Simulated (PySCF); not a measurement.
Two species compared at the same levels of theory.

First species: C7H13NSi.
SMILES with atom numbers: `[CH2:1]=[C:2]([SiH2:3]/[N:4]=[CH:5]/[CH3:6])[CH:7]1[CH2:8][CH2:9]1` (hydrogens: H10, H11 on C1; H12, H13 on Si3; H14 on C5; H15, H16, H17 on C6; H18 on C7; H19, H20 on C8; H21, H22 on C9)

Structure used (GFN2-xTB), in Å, numbered top down from 1:
```xyz
22
C7H13NSi angstrom
C      0.3357   -1.7727    0.5149
C      0.8751   -0.6018    0.1862
Si    -0.2063    0.8212   -0.4283
N     -1.8101    0.3584   -0.0246
C     -2.8514    0.1816   -0.6917
C     -4.1363   -0.2321   -0.0627
C      2.3349   -0.4199    0.2960
C      3.0903    0.5231   -0.6002
C      2.9251    0.8515    0.8460
H      0.9311   -2.6050    0.8630
H     -0.7259   -1.9402    0.4578
H     -0.0364    2.0652    0.3276
H      0.0560    1.0739   -1.8574
H     -2.8965    0.3170   -1.7823
H     -4.8966    0.5241   -0.2537
H     -4.0100   -0.3616    1.0082
H     -4.4783   -1.1643   -0.5109
H      2.8616   -1.3304    0.5681
H      2.5321    1.1023   -1.3176
H      4.0632    0.2122   -0.9520
H      2.2494    1.6473    1.1141
H      3.7829    0.7696    1.4969
```

Second species: C7H13NSi.
SMILES: `C=C(C)/C=N/[SiH2]C(=C)C`

Levels: PBE0/pcSseg-1 for dipole moment, HOMO energy, LUMO energy and HOMO–LUMO gap; GFN2-xTB for rotational constant A and rotational constant C. Geometries: GFN2-xTB. Each structure is a single optimised conformer of the isolated species, non-relativistic unless stated; the electronic structure was computed with PySCF and density fitting.

Dipoles, sizes and rotational constants follow the conformer. The torsions of the flexible species, by atom-mapped SMILES:
- `[CH2:1]=[C:2]([SiH2:3]/[N:4]=[CH:5]/[CH3:6])[CH:7]1[CH2:8][CH2:9]1`: C1–C2–Si3–N4 15°, C2–Si3–N4–C5 -122°, C1–C2–C7–C8 150°
- `[CH2:1]=[C:2]([CH3:3])/[CH:4]=[N:5]/[SiH2:6][C:7](=[CH2:8])[CH3:9]`: C1–C2–C4–N5 179°, C4–N5–Si6–C7 -122°, N5–Si6–C7–C8 7°

| property | column X | column Y |
| --- | --- | --- |
| dipole moment | 1.29 D | 1.26 D |
| HOMO energy | -6.76 eV | -6.95 eV |
| LUMO energy | -0.41 eV | -1.47 eV |
| HOMO–LUMO gap | 6.35 eV | 5.48 eV |
| rotational constant A | 3.614 GHz | 3.251 GHz |
| rotational constant C | 0.574 GHz | 0.541 GHz |

(1) Which column belongs to which species?

(2) How does each property change from the first species to the second?

Answers

(1) Column X is the first species and column Y the second. The first has 22 atoms and 76 electrons, the second 22 and 76.

(2) dipole moment -0.03 D; HOMO energy -0.19 eV; LUMO energy -1.06 eV; HOMO–LUMO gap -0.87 eV; rotational constant A -0.363 GHz; rotational constant C -0.033 GHz.

On the first: The dipole equals about 4.3 × 10⁻³⁰ C·m (1 D = 3.33564 × 10⁻³⁰ C·m).

On the second: A dipole of 1.26 D is allowed in C1, and pure rotational transitions are dipole-allowed. In atomic units the dipole is 0.50 e·bohr (1 au = 2.5417 D).

Of two timed runs behind this (PBE0/pcSseg-1 NMR shielding; inputs of 22 atoms), the shorter needed 1.8 min of wall time and the longer 2.6 min, on one thread of Intel Xeon at 2.5 GHz. The hosts were shared, so the times are rough.
